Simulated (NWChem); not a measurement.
|  | SMILES | formula | geometry optimised at |
|---|---|---|---|
| A | FS(F)=O | SOF2 | PBE0/def2-SVP |
| B | ClBr | BrCl | PBE0/def2-SVP |
| C | C1=CCCC1 | C5H8 | PBE0/def2-SVP |
| D | FC(F)Cl | CHClF2 | PBE0/def2-SVP |

Q: Rank by dipole moment, lowest first, as NWChem gives it at B3LYP/def2-SVPD. Flexible species stand in one conformer each, which need not be the lowest.

A: C (0.22 D), B (0.51 D), D (1.43 D), A (1.80 D)
